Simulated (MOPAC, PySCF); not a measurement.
C3H6N2, SMILES `CN(C#N)C`, neutral singlet in the gas phase. 

Cartesian coordinates (Å):
```xyz
11

C     -1.3034    -0.1671    -0.0909
N      0.0914     0.1931    -0.3368
C      1.1027    -0.6653     0.2765
C      0.3755     1.4894    -0.4396
N      0.6272     2.6127    -0.5648
H     -1.4619    -1.1950    -0.4175
H     -1.9518     0.4891    -0.6669
H     -1.5649    -0.0870     0.9703
H      1.0589    -0.6303     1.3709
H      2.0905    -0.3479    -0.0497
H      0.9359    -1.6915    -0.0514
```
Charge 0, multiplicity 1.

All levels are single points at this geometry (B3LYP-D3(BJ)/def2-TZVP); Pople sets use spherical d functions. Orbital energies aren't observables, and empty levels follow the basis.

PM3 in MOPAC gives dipole (D) = 3.92.

Task: Estimate the dipole (D) from each of these levels: B3LYP-D3(BJ)/def2-TZVP in PySCF; B3LYP/6-31G* in PySCF; SVWN5/6-31G* in PySCF; AM1 in MOPAC; PM7 in MOPAC.

Result: 
```json
[
 {"level": "B3LYP-D3(BJ)/def2-TZVP in PySCF", "dipole (D)": "4.94"},
 {"level": "B3LYP/6-31G* in PySCF", "dipole (D)": "4.72"},
 {"level": "SVWN5/6-31G* in PySCF", "dipole (D)": "4.74"},
 {"level": "AM1 in MOPAC", "dipole (D)": "3.70"},
 {"level": "PM7 in MOPAC", "dipole (D)": "5.04"}
]
```
